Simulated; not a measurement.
Results of a calculation; reference values are marked as such.
Isoelectronic series with 24 electrons, each ion in its NIST ground configuration. Level of theory: non-relativistic Kohn-Sham, TPSS, spin-polarised, spherical densities, point nucleus; open shells are filled with parallel spins first (spin-orbit coupling, left out, can overturn this in heavy ions); meta-GGA in the generalised Kohn-Sham scheme (a radial shooting solver on a logarithmic mesh with Libxc functionals). Total energies (hartree) and orbital eigenvalues (eV) (* marks an orbital that is empty in some or all of the ions):

| ion | configuration | E (hartree) | 4s down* | 4s up* | 3d down | 3d up | 3p down |
|---|---|---|---|---|---|---|---|
| Th66+ | [Ar] 3d6 | -20025.5762 | -4322.581 | -4330.649 | -7563.346 | -7599.390 | -7965.241 |
| Np69+ | [Ar] 3d6 | -21463.6322 | -4695.999 | -4704.375 | -8222.037 | -8259.543 | -8640.022 |
| Cm72+ | [Ar] 3d6 | -22951.6917 | -5084.734 | -5093.416 | -8907.958 | -8946.924 | -9342.026 |
| Es75+ | [Ar] 3d6 | -24489.7542 | -5488.784 | -5497.772 | -9621.107 | -9661.533 | -10071.25 |
| No78+ | [Ar] 3d6 | -26077.8195 | -5908.148 | -5917.442 | -10361.48 | -10403.37 | -10827.70 |
| Db81+ | [Ar] 3d6 | -27715.8872 | -6342.826 | -6352.426 | -11129.08 | -11172.42 | -11611.37 |
| Hs84+ | [Ar] 3d6 | -29403.9573 | -6792.817 | -6802.723 | -11923.90 | -11968.70 | -12422.25 |

Timing: 7 timed runs behind this took 0.1 s of wall time each, on one thread (processor not recorded).
